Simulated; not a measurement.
Results of a calculation; reference values are marked as such.
Am XVIII, 78 electrons, occupied as [Xe] 4f14 5d10.

Level of theory: scalar-relativistic Kohn-Sham, exchange-only LDA, spin-polarised, spherical densities, point nucleus (a radial shooting solver on a logarithmic mesh with Libxc functionals).

Energy parts (hartree):
total: -30283.4960
kinetic: 36204.4505
electron-nucleus: -76278.8082
Hartree: 10254.8722
exchange: -464.0106

Orbitals (lengths in bohr, moments of r in powers of bohr):
\begin{tabular}{lrrr}
orbital & occ. & eigenvalue (hartree) & <r^4> \\ \hline
1s & 2 & -4626.547 & 1.642e-07 \\
2s & 2 & -885.4935 & 0.00002215 \\
2p & 6 & -728.7160 & 0.00002091 \\
3s & 2 & -234.7703 & 0.0007802 \\
3p & 6 & -191.6259 & 0.0009556 \\
3d & 10 & -156.1899 & 0.0007403 \\
4s & 2 & -69.60951 & 0.01545 \\
4p & 6 & -55.52142 & 0.02180 \\
4d & 10 & -42.05436 & 0.02696 \\
4f & 14 & -28.03010 & 0.02884 \\
5s & 2 & -24.46791 & 0.2494 \\
5p & 6 & -19.89930 & 0.3915 \\
5d & 10 & -15.20770 & 0.6488 \\
\end{tabular}

The highest occupied level is 5d at -413.82 eV. The density falls to 0.001 e/bohr^3 at r = 1.86 bohr.

Timing: the run behind this took 0.31 s on one thread (processor not recorded).
